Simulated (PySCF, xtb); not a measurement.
Si(F)(OH)2(OMe) (CH5FO3Si), SMILES CO[Si](O)(O)F.

GFN2-xTB (xtb) at its own geometry gives an orbital gap of 9.57 eV and a dipole moment of 0.72 D.

Coordinates come from a r2SCAN-D4/def2-SVP optimisation. The structure was generated by enumeration, and PubChem lists no compound with its InChIKey, so it may never have been made. Other conformers were not sampled.

Task: What does PBE/def2-TZVP run with PySCF give? (An estimate is asked for; the answer gives what the named calculation found.)

Result: gap 6.53 eV (levels -7.01 and -0.48 eV), dipole 0.34 D.
